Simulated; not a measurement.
Ga(F)2(Cl)(OH2) (ClF2GaH2O), SMILES O.[F][Ga]([F])[Cl] (of its parts, which are bonded in the computed structure), neutral, multiplicity 1.

Geometry optimised at r2SCAN-D4/def2-SVP. The structure was generated by enumeration; whether it is a known compound was not checked.

Two levels are set side by side: PBE/def2-SVPD and CAM-B3LYP/def2-SVPD. Energy differences of separate SCF runs at the same geometry; the states with an electron removed or added have multiplicity 2 and 2. Differences are taken from unrounded values.

| quantity | CAM-B3LYP |
|---|---|
| vertical ionisation energy (eV) | 12.17 |
| vertical singlet–triplet gap (eV) | 6.87 |

**Question.** What does PBE give, and how far is it from CAM-B3LYP? (An estimate is asked for; the answer gives what the named calculation found.)

**Answer.** 
```json
[
 {"quantity": "vertical ionisation energy (eV)", "PBE": "11.52", "PBE minus CAM-B3LYP": "-0.64"},
 {"quantity": "vertical singlet–triplet gap (eV)", "PBE": "6.16", "PBE minus CAM-B3LYP": "-0.71"}
]
```
